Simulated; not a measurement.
Gas-phase electronic energies from the program, PBE0-D4/def2-TZVP geometries. CCSD(T)/CBS is the MP2 limit (def2-TZVPP, def2-QZVPP) plus CCSD(T) − MP2 in def2-TZVPP, frozen cores. DFT in def2-TZVPP. B3LYP here is the variant with VWN-RPA as its local correlation; programs differ in this. For Se outer-core shells are correlated without core-valence functions, which leaves a few kJ/mol of doubt a bond. Scalar relativity is left out up to krypton. One conformer a species, not always the lowest.

Consider the redistribution: `[CH3][Al]([OH])[O][SiH3]` + `C#C[Se]C` → `C#C[Se][SiH3]` + `C[O][Al]([CH3])[OH]`.

`[CH3][Al]([OH])[O][SiH3]`:

```xyz
12

C     1.985    1.086   -0.161
Al    0.177    0.653   -0.691
O    -0.505    1.423   -2.036
O    -0.744   -0.476    0.159
Si   -1.469   -1.594    1.080
H     2.465    1.755   -0.878
H     1.997    1.575    0.817
H     2.596    0.183   -0.070
H    -1.394    1.252   -2.343
H    -2.204   -0.943    2.198
H    -2.439   -2.381    0.270
H    -0.466   -2.531    1.656
```

`C#C[Se]C`:

```xyz
8

C    -2.319   -0.016   -0.381
C    -1.236    0.510   -0.330
Se    0.370    1.366   -0.273
C     1.458   -0.152    0.279
H    -3.274   -0.483   -0.425
H     1.118   -0.514    1.246
H     1.404   -0.935   -0.473
H     2.478    0.224    0.357
```

`C#C[Se][SiH3]`:

Cartesian coordinates in Å:
```
C 1.102 -2.016 -0.722
C 0.889 -1.237 0.171
Se 0.591 -0.078 1.550
Si -0.761 1.291 0.301
H 1.291 -2.706 -1.511
H -0.002 1.838 -0.847
H -1.944 0.535 -0.174
H -1.166 2.374 1.232
```

`C[O][Al]([CH3])[OH]`:

Cartesian coordinates in Å:
```
C -0.827 0.042 1.908
O -0.393 -0.830 0.909
Al 0.275 -0.630 -0.631
C 0.612 1.110 -1.416
O 0.653 -2.034 -1.500
H -0.264 -0.128 2.833
H -0.708 1.098 1.633
H -1.887 -0.129 2.128
H 1.287 1.705 -0.793
H 1.063 1.018 -2.406
H -0.312 1.686 -1.519
H 0.499 -2.908 -1.146
```

```
                   species  B3LYP energy (Eh)
`[CH3][Al]([OH])[O][SiH3]`         -725.01559
                `C#C[Se]C`        -2518.28359
           `C#C[Se][SiH3]`        -2769.69947
     `C[O][Al]([CH3])[OH]`         -473.55642
```

Question: Work out ΔE.

Answer: ΔE = (-2769.69947) + (-473.55642) − (-725.01559) − (-2518.28359) = 0.04329 Eh = +113.7 kJ/mol. CCSD(T)/CBS gives +115.6 kJ/mol.

Largest T1 diagnostic among the species: 0.012.

Leaving LDA and LC-ωPBE aside and taking each functional with its dispersion term where it has one, the values, not all of them listed here, spread over 20.0 kJ/mol, from PBE-D4 to B97M-V. From PBE to PBE0 (25 % exact exchange), in def2-TZVPP and without D4, ΔE moves by +4.6 kJ/mol. At CCSD(T), def2-SVP lies −20.6 kJ/mol from the extrapolated value and def2-TZVPP +2.0 kJ/mol.

Wall times of runs on species here (8 to 12 atoms): PBE-D4/def2-TZVPP single point (4 runs), 2 to 2.9 s each; PBE0-D4/def2-TZVPP single point (4 runs), 2.4 to 3.5 s each; CCSD(T)/def2-SVP single point (4 runs), 3.7 to 6 s each; MP2/def2-QZVPP single point (4 runs), 17 to 25 s each; PBE0-D4/def2-TZVP relaxation (4 runs), 23 to 68 s each; PBE0-D4/def2-TZVP vibrational analysis (4 runs), 2.2 to 2.3 min each. They ran on 2 to 4 threads of various Arm Neoverse and Intel Xeon processors. The hosts were shared, and the program was a development build.
